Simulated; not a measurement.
Trial structure: C4H7F (intended: SMILES C/C=C(/C)F), torsions set: H6-C1-C2-C3 = 60 deg, F5-C3-C4-H10 = 180 deg.

```xyz
12

C      1.6059     0.5167     0.9348
C      0.2137     0.0494     0.6377
C     -0.2367    -0.0561    -0.6209
C     -1.6329    -0.5257    -0.8938
F      0.5709     0.2629    -1.6690
H      1.7565     1.5408     0.5325
H      1.7793     0.5198     2.0316
H      2.3398    -0.1665     0.4584
H     -0.4376    -0.2073     1.4692
H     -2.1530    -0.7422     0.0628
H     -1.6082    -1.4524    -1.5053
H     -2.1975     0.2607    -1.4380
```
Charge 0, spin multiplicity 1.

Method: PBE0-D3(BJ)/def2-TZVP, restricted as run.

After 26 energy evaluations the energy has fallen by 5.08 kcal/mol and the intended bonds are there. The end point (Cs): minimum. The set torsions now read 121, 180°.

Final geometry:
Distances (Å): C1–C2 1.489, C1–H6 1.094, C1–H7 1.094, C1–H8 1.090, C2–C3 1.324, C2–H9 1.085, C3–C4 1.480, C3–F5 1.352, C4–H10 1.089, C4–H11 1.094, C4–H12 1.094; angles (°): C2–C1–H6 111.0, C2–C1–H7 111.0, C2–C1–H8 111.4, H6–C1–H7 106.8, H6–C1–H8 108.2, H7–C1–H8 108.2, C1–C2–C3 125.5, C1–C2–H9 118.4, C3–C2–H9 116.1, C2–C3–C4 128.5, C2–C3–F5 119.7, C4–C3–F5 111.8, C3–C4–H10 110.5, C3–C4–H11 110.5, C3–C4–H12 110.5, H10–C4–H11 108.9, H10–C4–H12 108.9, H11–C4–H12 107.4.

Bonds are judged by distance (1.2 times the sum of covalent radii, 1.32 for bridging hydrogen, 1.5 where pieces are held stiffly; atoms across a flat four-ring of two O, N, S or halogen bridges, and doubly bridged s-block atoms, are not joined).
